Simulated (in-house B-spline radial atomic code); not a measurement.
# Ionising the californium ion Cf⁷⁺ with different functionals

Computed with an all-electron radial atomic-structure program (B-spline basis): scalar-relativistic (spin-free X2C) Hamiltonian, Fermi nucleus of rms radius 5.84348 fm, spin-polarised at highest spin, spherical fractional occupations for the functionals, and exact exchange of hybrids averaged over the configuration. The ionisation energy is the difference of two self-consistent energies, [Rn] 5f5 → [Rn] 5f4, without Breit or QED terms; ε is the level of the shell that loses the electron (its least bound occupied spin orbital). There is no spin-orbit coupling in this Hamiltonian.

```json
{"method": "PBE0", "rung": "global hybrid", "ΔSCF (eV)": "115.52", "-ε(5f) (eV)": "108.52"}
{"method": "B3LYP", "rung": "global hybrid", "ΔSCF (eV)": "115.37", "-ε(5f) (eV)": "107.77"}
{"method": "TPSSh", "rung": "global hybrid", "ΔSCF (eV)": "115.53", "-ε(5f) (eV)": "106.73"}
{"method": "BHandHLYP", "rung": "global hybrid", "ΔSCF (eV)": "115.08", "-ε(5f) (eV)": "111.09"}
{"method": "r2SCAN0", "rung": "global hybrid", "ΔSCF (eV)": "115.80", "-ε(5f) (eV)": "108.85"}
{"method": "B97-1", "rung": "global hybrid", "ΔSCF (eV)": "115.44", "-ε(5f) (eV)": "107.95"}
{"method": "HSE06", "rung": "range-separated hybrid", "ΔSCF (eV)": "115.48", "-ε(5f) (eV)": "108.07"}
{"method": "wB97X", "rung": "range-separated hybrid", "ΔSCF (eV)": "115.35", "-ε(5f) (eV)": "110.87"}
{"method": "CAM-B3LYP", "rung": "range-separated hybrid", "ΔSCF (eV)": "115.29", "-ε(5f) (eV)": "109.72"}
{"method": "LC-wPBE", "rung": "range-separated hybrid", "ΔSCF (eV)": "115.47", "-ε(5f) (eV)": "110.96"}
```

(1) Among the functionals, which spreads more, the ΔSCF values or the orbital energies?

(2) How do they compare with the NIST value?

## Answers

(1) The orbital energies: ΔSCF values span about 0.72 eV and the orbital energies 4.36 eV; here energy differences depend much less on the functional than eigenvalues do.

(2) NIST lists 113 eV ± 2.1 (tabulated theory, ground level to ground level). Errors run from +2.18 to +2.90 eV; all lie within about twice that uncertainty, so the table can't rank the methods.

Cost: 10 timed runs behind this took 1.1 to 6.6 s of wall time each (median 1.7 s), on one thread (processor not recorded).
